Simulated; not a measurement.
Dynamic dipole polarisability and lines of the berkelium ion Bk18+, [Xe] 4f14 5d10 6s1. Calculated with a radial shooting solver on a logarithmic mesh with Libxc functionals: scalar-relativistic Kohn-Sham, LDA (Slater exchange, Perdew-Wang correlation), spin-polarised, spherical densities, finite nucleus; open shells are filled with parallel spins first (spin-orbit coupling, left out, can overturn this in heavy ions); Fermi nuclear charge, rms radius of each element as measured or else 0.836 A^(1/3) + 0.57 fm. Time-dependent linear response with the Hartree and adiabatic LDA kernel, continuum included through the Sternheimer equations, no spin-orbit coupling, so fine structure and intercombination lines are absent. Lines are the poles of the dipole polarisability below minus the highest occupied eigenvalue, found on a grid refined at the orbital gaps; the lowest seven at most are given, and weak or close lines can be missed. The first line takes the name of the lowest orbital gap if no other gap lies below it; otherwise a line is named after a gap within 0.6 % of it, if that gap stands alone.

photon energy (eV)  alpha (bohr^3)
0                           0.6605
5.865                       0.6644
41.058                       1.130
76.251                      0.2524
111.44                      0.6114

Lines (eV, oscillator strength): 52.013 (23.84 nm, 6s-6p), f = 0.985; 138.00 (8.984 nm, unassigned), f = 0.0159; 160.60 (7.720 nm, unassigned), f = 1.04. Higher lines, where found, are left out when the end of the mesh affects them. Those listed give 45 % of the static polarisability (sum of f/w^2). Orbital energy gaps for comparison: 6s-6p 50.692 eV; 5d-5f 136.02 eV; 5d-5f down 136.41 eV; 5d-6p 159.39 eV; 5d-6p down 160.73 eV.

Cost: the calculation behind this took 15 s on one thread (processor not recorded).
